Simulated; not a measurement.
Reactions of AlH8NOSi2 (`[AlH2][NH][SiH2]O[SiH3]`).

Program: an electronic-structure code. Geometries: PBE0-D4/def2-TZVP. ΔE: electronic, gas phase. CCSD(T)/CBS adds triple-zeta CCSD(T) − MP2 to the extrapolated MP2 energy (def2 sets, frozen cores). This one scheme is used for every species. Functionals use def2-TZVPP. Elements past krypton have def2 core potentials. For Te outer-core shells are correlated without core-valence functions, which leaves a few kJ/mol of doubt a bond. One conformer a species, not always the lowest. Close contacts that the SMILES don't draw, and that count in the energies: Cl···Al 2.46 Å in `[AlH2][C]1(Cl)C[SiH2]1`.

```csv
reaction,PBE0-D4 (kJ/mol),PBE-D4 (kJ/mol),CCSD/CBS(def2) (kJ/mol)
`[AlH2][NH][SiH2]O[SiH3]` + `CC(F)S` → `CC(F)S[SiH3]` + `O[SiH2][NH][AlH2]`,45,39,59
`[AlH2][NH][SiH2]O[SiH3]` + `CC(=N)O` → `C/C(O)=[N]\[AlH2]` + `N[SiH2]O[SiH3]`,13,11,17
`[AlH2][NH][SiH2]O[SiH3]` + NH₃ → `N[SiH2]O[SiH3]` + `[NH2][AlH2]`,8,7,8
`[AlH2][NH][SiH2]O[SiH3]` + `ClC1C[SiH2]1` → `[AlH2][C]1(Cl)C[SiH2]1` + `N[SiH2]O[SiH3]`,80,75,90
`[AlH2][NH][SiH2]O[SiH3]` + `OC(O)(O)O` → `OC(O)(O)O[SiH3]` + `O[SiH2][NH][AlH2]`,26,23,26
`[AlH2][NH][SiH2]O[SiH3]` + `F[SiH](F)F` → `F[SiH2][NH][AlH2]` + `F[SiH](F)O[SiH3]`,-11,-10,-12
`[AlH2][NH][SiH2]O[SiH3]` + H₂S → `[SiH3]O[SiH2]S` + `[NH2][AlH2]`,-1,-5,7
`[AlH2][NH][SiH2]O[SiH3]` + `[SiH3]N[SiH3]` → `[AlH2][N]([SiH3])[SiH3]` + `N[SiH2]O[SiH3]`,-1,-2,1
`[AlH2][NH][SiH2]O[SiH3]` + `OB(O)[TeH]` → `OB(O)[Te][SiH3]` + `O[SiH2][NH][AlH2]`,26,21,42
`[AlH2][NH][SiH2]O[SiH3]` + H–F → `F[SiH2]O[SiH3]` + `[NH2][AlH2]`,-75,-76,-81
```

**Question.** Give the CCSD(T)/CBS values in the same order. (Estimate.)

**Answer.** The program gave: 55, 18, 10, 86, 25, -11, 6, -1, 37, -78 kJ/mol.

Largest T1 diagnostic: 0.014, for `C/C(O)=[N]\[AlH2]`.

Wall times of runs on species here (2 to 13 atoms): PBE-D4/def2-TZVPP single point (24 runs), 0.2 to 7 s each on 2 to 4 threads; PBE0-D4/def2-TZVPP single point (24 runs), 0.15 to 7 s each on 2 to 4 threads; CCSD(T)/def2-TZVPP single point (24 runs), 0.25 s to 5.5 min each on 2 to 4 threads, plus one NVIDIA H100 GPU for one of the runs; PBE0-D4/def2-TZVP vibrational analysis (20 runs), 1.2 s to 4.3 min each on 2 to 4 threads. They ran on various AMD EPYC, Arm Neoverse and Intel Xeon processors (where recorded). Some hosts and some GPUs were shared, and the program was a development build.
